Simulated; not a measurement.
Harmonic frequencies (cm⁻¹) at PBE0-D4/def2-TZVP from the program: 147, 243, 404, 523, 587, 635, 698, 864, 1567, 2007, 3554, 3657.

Each molecule was computed in one conformer, which needn't be the lowest.

Task: Which molecule is it?
A. `[NH][GeH2][Cl]`•
B. `[NH][SiH2]Cl`•
C. `C#C[Si](Cl)Cl`•
D. `[NH2][GeH][Cl]`•

Result: D.

Wall-clock times of runs on species here: PBE0-D4/def2-TZVP vibrational analysis (4 runs), 58 s to 2.9 min each. They ran on 2 to 4 threads of Arm Neoverse V2 (where recorded). Some shared hosts; development build.
